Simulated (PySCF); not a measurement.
Someone meant to run PySCF with B3LYP/aug-cc-pVDZ, IEF-PCM(water) on AlCl, triplet, geometry from GFN2-xTB (such geometries of metal compounds can be far from the true shape) (the spin is typed, not shown lowest).

Here is a job for PySCF.
```python
from pyscf import gto, scf, dft, solvent

mol = gto.M(
    atom='''
Al   -0.00000000   -0.00000000   -1.17194425
Cl    0.00000000    0.00000000    0.89619266
''',
    basis='aug-cc-pvdz',
    spin=2,
    verbose=4,
)

mf = dft.UKS(mol)
mf.xc = 'b3lyp'
mf = mf.PCM()
mf.with_solvent.method = 'IEF-PCM'
mf.with_solvent.eps = 1.78
mf.kernel()
```

What the program printed (banner, timings and long lists left out):

```
PySCF version 2.14.0

[INPUT] verbose = 4
[INPUT] num. atoms = 2
[INPUT] num. electrons = 30
[INPUT] charge = 0
[INPUT] spin (= nelec alpha-beta = 2S) = 2
[INPUT] symmetry False subgroup None
[INPUT] Mole.unit = angstrom
[INPUT] Symbol           X                Y                Z      unit          X                Y                Z       unit  Magmom
[INPUT]  1 Al     0.000000000000   0.000000000000  -1.171944250000 AA    0.000000000000   0.000000000000  -2.214653665759 Bohr   0.0
[INPUT]  2 Cl     0.000000000000   0.000000000000   0.896192660000 AA    0.000000000000   0.000000000000   1.693558682245 Bohr   0.0

nuclear repulsion = 56.5475926897509
number of shells = 16
number of NR pGTOs = 100
number of NR cGTOs = 54
basis = aug-cc-pvdz
ecp = {}

******** <class 'pyscf.solvent._attach_solvent.PCMUKS'> ********
method = PCMUKS
initial guess = minao
damping factor = 0
level_shift factor = 0
DIIS = <class 'pyscf.scf.diis.CDIIS'>
diis_start_cycle = 1
diis_space = 8
diis_damp = 0
SCF conv_tol = 1e-09
SCF conv_tol_grad = None
SCF max_cycles = 50
direct_scf = True
direct_scf_tol = 1e-13
number electrons alpha = 16  beta = 14
XC library pyscf.dft.libxc version 7.1.2
    S. Lehtola, C. Steigemann, M. J. T. Oliveira, and M. A. L. Marques,  SoftwareX 7, 1–5 (2018)
XC functionals = b3lyp
    P. J. Stephens, F. J. Devlin, C. F. Chabalowski, and M. J. Frisch,  J. Phys. Chem. 98, 11623 (1994)
radial grids:
    Treutler-Ahlrichs [JCP 102, 346 (1995); DOI:10.1063/1.469408] (M4) radial grids

becke partition: Becke, JCP 88, 2547 (1988); DOI:10.1063/1.454033
pruning grids: <function nwchem_prune>
grids dens level: 3
symmetrized grids: False
atomic radii adjust function: <function treutler_atomic_radii_adjust>
small_rho_cutoff = 0
******** <class 'pyscf.solvent.pcm.PCM'> (In testing) ********

WARN: PCM is an experimental feature. It is still in testing.
Features and APIs may be changed in the future.

lebedev_order = 29 (302 grids per sphere)
eps = 1.78
frozen = False
Set gradient conv threshold to 3.16228e-05
tot grids = 38064
PCM E_diel = -0.000184705342758647
Solvent Energy = -0.000184705342758647
init E= -702.764852427009

PCM E_diel = -0.00569927096205905
Solvent Energy = -0.00569927096205905
cycle= 1 E= -702.583202603524  delta_E= 0.182  |g|= 0.181  |ddm|= 1.05

PCM E_diel = -0.00132943131519919
Solvent Energy = -0.00132943131519919
cycle= 2 E= -702.568304984295  delta_E= 0.0149  |g|= 0.254  |ddm|= 0.595

PCM E_diel = -0.00240367145689993
Solvent Energy = -0.00240367145689993
cycle= 3 E= -702.613892913192  delta_E= -0.0456  |g|= 0.0144  |ddm|= 0.281

PCM E_diel = -0.00243133117093167
Solvent Energy = -0.00243133117093167
cycle= 4 E= -702.61411535806  delta_E= -0.000222  |g|= 0.00345  |ddm|= 0.032

PCM E_diel = -0.00241946718113933
Solvent Energy = -0.00241946718113933
cycle= 5 E= -702.614135522115  delta_E= -2.02e-05  |g|= 0.00081  |ddm|= 0.0123

PCM E_diel = -0.00241105025009625
Solvent Energy = -0.00241105025009625
cycle= 6 E= -702.614136334538  delta_E= -8.12e-07  |g|= 0.000394  |ddm|= 0.00216

PCM E_diel = -0.00241327339241083
Solvent Energy = -0.00241327339241083
cycle= 7 E= -702.614136478133  delta_E= -1.44e-07  |g|= 4.06e-05  |ddm|= 0.000689

PCM E_diel = -0.00241337931079979
Solvent Energy = -0.00241337931079979
cycle= 8 E= -702.614136481479  delta_E= -3.35e-09  |g|= 4.47e-06  |ddm|= 0.000133

PCM E_diel = -0.00241335699197122
Solvent Energy = -0.00241335699197122
cycle= 9 E= -702.614136481523  delta_E= -4.37e-11  |g|= 7.11e-07  |ddm|= 1.51e-05

PCM E_diel = -0.00241335991462854
Solvent Energy = -0.00241335991462854
Extra cycle  E= -702.614136481524  delta_E= -1.48e-12  |g|= 3.59e-07  |ddm|= 3.28e-06
converged SCF energy = -702.614136481524  <S^2> = 2.0012668  2S+1 = 3.0008444
```

**Question.** Why isn't this the intended calculation, and what should change?

**Answer.** The optical dielectric constant of water was typed for the static one. The run ends without an error, but with the wrong result: -702.61414 Eh against -702.61897 Eh for the correct input (3.04 kcal/mol). Mend: 78.3553.
```diff
 mf.with_solvent.method = 'IEF-PCM'
-mf.with_solvent.eps = 1.78
+mf.with_solvent.eps = 78.3553
 mf.kernel()
```
